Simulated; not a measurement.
Reactions of `C=[C]1[O][Al]1[CH3]`.

Program: an electronic-structure code. Geometries: PBE0-D4/def2-TZVP. ΔE: electronic, gas phase. CCSD(T)/CBS adds triple-zeta CCSD(T) − MP2 to the extrapolated MP2 energy (def2 sets, frozen cores). This one scheme is used for every species, atoms too. Functionals use def2-TZVPP. B3LYP here is the variant with VWN-RPA as its local correlation; programs differ in this. Open shells (•) are unrestricted, without spin–orbit coupling. Spin–orbit coupling would lower the free atoms: a little for Al, C, O. One conformer a species, not always the lowest.

```csv
reaction,CCSD(T)/CBS(def2) (kcal/mol)
`C=[C]1[O][Al]1[CH3]` + H₂ → `C=[C]1[O][AlH]1` + CH₄,-3.6
`C=[C]1[O][Al]1[CH3]` → Al• + 3 C• + 5 H• + O•,?
`C=[C]1[O][Al]1[CH3]` → `C#C[O][AlH][CH3]`,?
`C=[C]1[O][Al]1[CH3]` + H₂O → `C=[C]1[O][Al]1[OH]` + CH₄,-28.4
`C=[C]1[O][Al]1[CH3]` → `C=[C]1[O][AlH]1` + `[CH2]` (triplet),116.7
`C=[C]1[O][Al]1[CH3]` → `C[C]1=[C](O)[AlH]1`,26.7
`C=[C]1[O][Al]1[CH3]` + `CBCN` → `CB(C)CN` + `C=[C]1[O][AlH]1`,0.2
`C=[C]1[O][Al]1[CH3]` + `CBS[SiH3]` → `CBS[SiH2]C` + `C=[C]1[O][AlH]1`,?
`C=[C]1[O][Al]1[CH3]` + `C=N` → `C=[N][Al]1[O][C]1=C` + CH₄,-13.2
```

Q: Fill in the missing values. (Best estimate.)

A: The calculation gave: `C=[C]1[O][Al]1[CH3]` → Al• + 3 C• + 5 H• + O•: +941.4 kcal/mol; `C=[C]1[O][Al]1[CH3]` → `C#C[O][AlH][CH3]`: -1.6 kcal/mol; `C=[C]1[O][Al]1[CH3]` + `CBS[SiH3]` → `CBS[SiH2]C` + `C=[C]1[O][AlH]1`: +1.1 kcal/mol.

Largest T1 diagnostic: 0.018, for Al•.

Wall times of runs on species here (2 to 15 atoms): PBE0-D4/def2-TZVPP single point (15 runs), 0.05 to 4.8 s each; PBE0-D4/def2-TZVP relaxation (15 runs), 0.15 s to 2.2 min each; CCSD(T)/def2-TZVPP single point (15 runs), 0.1 s to 13 min each; PBE0-D4/def2-TZVP vibrational analysis (15 runs), 0.15 s to 4.5 min each. They ran on 2 to 4 threads of various AMD EPYC, Arm Neoverse and Intel Xeon processors (where recorded). Some hosts were shared with other jobs. The program was a development build.
